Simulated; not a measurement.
Reactions of H8Si2Sn, SMILES `[SiH3][SnH2][SiH3]`.

Computed with an electronic-structure code on PBE0-D4/def2-TZVP structures; ΔE is electronic, products minus reactants. CBS: MP2 limit from def2 TZ/QZ plus the TZ coupled-cluster correction, frozen cores. This one scheme is used for every species. Elements past krypton have def2 core potentials. For Br, Ga, Ge, In, Se, Sn, Te outer-core shells are correlated without core-valence functions, which leaves a few kJ/mol of doubt a bond. Scalar relativity is left out up to krypton. Each species was taken in one conformer, which may not be the lowest.

| reaction | MP2/CBS(def2) (kJ/mol) |
| --- | --- |
| `[SiH3][SnH2][SiH3]` + `[NH2][In]([OH])[SH]` → `[NH2][In]([SH])[O][SiH3]` + `[SiH3][SnH3]` | -73 |
| `[SiH3][SnH2][SiH3]` + `[SiH3]Br` → `[SiH3][SiH2]Br` + `[SiH3][SnH3]` | 38 |
| `[SiH3][SnH2][SiH3]` + `[OH][AlH2]` → `[AlH2][O][SnH2][SiH3]` + SiH₄ | 0 |
| `[SiH3][SnH2][SiH3]` + `NCCO` → `OCCN[SiH3]` + `[SiH3][SnH3]` | -11 |
| `[SiH3][SnH2][SiH3]` + `[OH][GeH2][OH]` → `[OH][GeH2][O][SiH3]` + `[SiH3][SnH3]` | -70 |
| `[SiH3][SnH2][SiH3]` + H₂Te → `[SiH3][SnH3]` + `[SiH3][TeH]` | -31 |
| `[SiH3][SnH2][SiH3]` + H₂S → `[SiH3][SnH2][SH]` + SiH₄ | -34 |
| `[SiH3][SnH2][SiH3]` + `[SiH3]C[SeH]` → `[SiH3]C[Se][SiH3]` + `[SiH3][SnH3]` | -28 |
| `[SiH3][SnH2][SiH3]` + CH₃NH₂ → `C[NH][SnH2][SiH3]` + SiH₄ | 41 |
| `[SiH3][SnH2][SiH3]` + `[O]1[SiH2][S][GaH]1` → `[SiH3][Ga]1[O][SiH2][S]1` + `[SiH3][SnH3]` | 7 |

(1) Give the CCSD(T)/CBS values in the same order. (Estimate.)

Largest T1 diagnostic: 0.015, for `[NH2][In]([OH])[SH]`.

Answers

(1) Computed: -73, 32, 0, -10, -70, -26, -30, -25, 42, 2 kJ/mol.

Wall-clock times of runs on species here (3 to 14 atoms): PBE0-D4/def2-TZVP relaxation (23 runs), 0.6 s to 1.7 min each on 2 to 4 threads, plus one NVIDIA H100 GPU for 2 of the runs; PBE0-D4/def2-TZVP vibrational analysis (19 runs), 1.5 s to 5.4 min each on 2 to 4 threads, plus one NVIDIA H100 GPU for one of the runs. They ran on various AMD EPYC and Arm Neoverse processors (where recorded). Some hosts and some GPUs were shared, and the program was a development build.
